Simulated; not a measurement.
Results of a calculation; reference values are marked as such.
Species: Ag III. Configuration: [Kr] 4d9 (the NIST ground configuration). Level of theory: non-relativistic Kohn-Sham, BLYP, spin-unpolarised, spherical densities, point nucleus; relativity is left out, which matters for an element this heavy (a radial shooting solver on a logarithmic mesh with Libxc functionals).

Normalised radial functions P(r) = r R(r), r in bohr:

```
   r/bohr * 3d, o 4s, + 4d (the largest magnitude, 1.73, reaches the edge; | marks zero, & curves that meet)
 0.004566                             & o
 0.005232                             & o
 0.005994                             &  o
 0.006812                             &  o
 0.007805                             &  o
 0.008871                             &  o
  0.01016                             &   o
  0.01164                             &   o
  0.01323                             &   o
  0.01516                             &   o
  0.01723                             &   o
  0.01974                             &   o
  0.02262                             &   o
  0.02571                             +* o
  0.02945                             +* o
  0.03347                             +*o
  0.03835                             +&
  0.04359                             o+*
  0.04994                           o |+ *
  0.05721                          o  |+  *
  0.06502                        o    | +  *
   0.0745                       o     | +   *
  0.08467                      o      |  +    *
    0.097                      o      |  +      *
   0.1111                       o     |   +       *
   0.1263                        o    |    +         *
   0.1447                          o  |     +           *
   0.1645                             o      +             *
   0.1884                             |   o  +               *
   0.2142                             |      &                 *
   0.2454                             |      + o                 *
   0.2811                             |      +  o                *
   0.3195                             |    +    o               *
    0.366                             |  +   o                *
    0.416                             |+ o                  *
   0.4766                           & |                 *
   0.5461                     o +     |             *
   0.6206                o   +        |          *
    0.711            o     +          |      *
   0.8081          o     +            |    *
   0.9259           o   +             |  *
    1.061             o+              |*
    1.206               +o            |*
    1.381                +  o         *
     1.57                  +   o      *
    1.799                    +    o   *
    2.044                      +    o *
    2.342                        +   o*
    2.683                         +   &
     3.05                          +  &
    3.494                           + &
    3.971                            +&
    4.549                             &
```

3d: eigenvalue -386.13 eV, 0 radial nodes, <r> = 0.346 bohr, 90 % of the charge inside 0.546 bohr. 4s: eigenvalue -110.03 eV, 3 radial nodes at r = 0.0417, 0.163, 0.453 bohr, <r> = 0.939 bohr, 90 % of the charge inside 1.36 bohr. 4d: eigenvalue -29.182 eV, 1 radial node at r = 0.430 bohr, <r> = 1.30 bohr, 90 % of the charge inside 2.06 bohr.

The run behind this needed 0.08 s on one thread (processor not recorded).
